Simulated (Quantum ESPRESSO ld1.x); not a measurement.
Values are calculated unless marked as measured or tabulated.
All-electron atom: neutral praseodymium in [Xe] 4f3 6s2. Code: ld1.x of Quantum ESPRESSO 7.5. Model: scalar-relativistic Kohn-Sham, LDA (Slater exchange, VWN5 correlation), spin-unpolarised, spherical densities, point nucleus.

Unscreened Slater integrals over Kohn-Sham orbitals (eV).

| integral | value |
|---|---|
| F0(4f,4f) | 21.916 |
| F2(4f,4f) | 9.8187 |
| F4(4f,4f) | 6.0549 |
| F6(4f,4f) | 4.3276 |
| F0(4f,6s) | 7.1433 |
| G3(4f,6s) | 0.36595 |
| F0(4f,5p) | 15.866 |
| F2(4f,5p) | 5.9920 |
| G2(4f,5p) | 3.7504 |
| G4(4f,5p) | 2.7571 |
| F0(4f,5s) | 17.772 |
| G3(4f,5s) | 4.0438 |
| F0(6s,6s) | 5.5315 |
| F0(6s,5p) | 6.9357 |
| G1(6s,5p) | 0.49782 |
| F0(6s,5s) | 7.0364 |
| G0(6s,5s) | 0.26267 |
| F0(5p,5p) | 13.866 |
| F2(5p,5p) | 7.4317 |
| F0(5p,5s) | 14.896 |
| G1(5p,5s) | 9.9021 |
| F0(5s,5s) | 16.257 |

Derived for the open shells (J is the average intra-shell exchange parameter used in DFT+U). 4f: F4/F2 = 0.617, F6/F2 = 0.441, J = (286 F2 + 195 F4 + 250 F6)/6435 = 0.7880 eV.

Timing: the calculation behind this took 0.87 s of wall time on one thread of Intel Xeon at 2.6 GHz. The host was shared with other jobs, which can slow a run.
